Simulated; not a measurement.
Results of a calculation; reference values are marked as such.
Neutral meitnerium, configuration [Rn] 5f14 6d7 7s2 (a chosen configuration; the ground configuration is not known). Level of theory: scalar-relativistic Kohn-Sham, HCTH/407, spin-polarised, spherical densities, point nucleus; open shells are filled with parallel spins first (spin-orbit coupling, left out, can overturn this in heavy ions) (a radial shooting solver on a logarithmic mesh with Libxc functionals).

Local quantities along the radius. ELF = 1/(1 + alpha^2) is the electron localisation function; alpha = (tau - tau_W)/tau_unif compares the Pauli kinetic energy density with that of the uniform gas (summed over spins). tau is taken from the large components.

r (bohr)	ELF	alpha
0.001053	1.000	0.01836
0.001462	0.999	0.02494
0.002045	0.999	0.03643
0.002839	0.997	0.05738
0.003941	0.990	0.1007
0.005471	0.961	0.2016
0.007656	0.822	0.4648
0.01063	0.489	1.021
0.01475	0.333	1.414
0.02048	0.527	0.9475
0.02843	0.743	0.5877
0.03979	0.654	0.7266
0.05523	0.357	1.342
0.07667	0.544	0.9150
0.1064	0.678	0.6889
0.1489	0.344	1.379
0.2068	0.610	0.8003
0.287	0.624	0.7756
0.3984	0.300	1.526
0.5575	0.645	0.7412
0.774	0.502	0.9957
1.074	0.478	1.045
1.492	0.501	0.9973
2.087	0.445	1.116
2.897	0.417	1.183
4.022	0.219	1.889
5.583	0.036	5.171
7.813	0.001	35.40

On this mesh the ELF has minima near r = 0.015, 0.055, 0.15, 0.40, 0.91 bohr, which separate the shells, and maxima near 0.034 (0.75), 0.091 (0.68), 0.24 (0.71), 0.56 (0.65), 1.3 (0.51).

Self-consistent cycle (total energy in hartree, residual of the potential): 1: -43721.62218, 2e+01; 2: -43725.56805, 1e+01; 3: -43722.96578, 2e+00; 4: -43721.93767, 2e-01; 5: -43721.96052, 2e-02; 6: -43721.96354, 7e-03; 7: -43721.96392, 2e-02; 8: -43721.96443, 9e-04; 9: -43721.96445, 3e-04; 10: -43721.96445, 7e-06; 11: -43721.96445, 2e-06; 12: -43721.96445, 5e-07; 13: -43721.96445, 1e-07; 14: -43721.96445, 6e-08; 15: -43721.96445, 2e-08.

Timing: the run behind this took 0.6 s (wall time) on one thread of Arm Neoverse N1. The host was shared, so the time is rough.
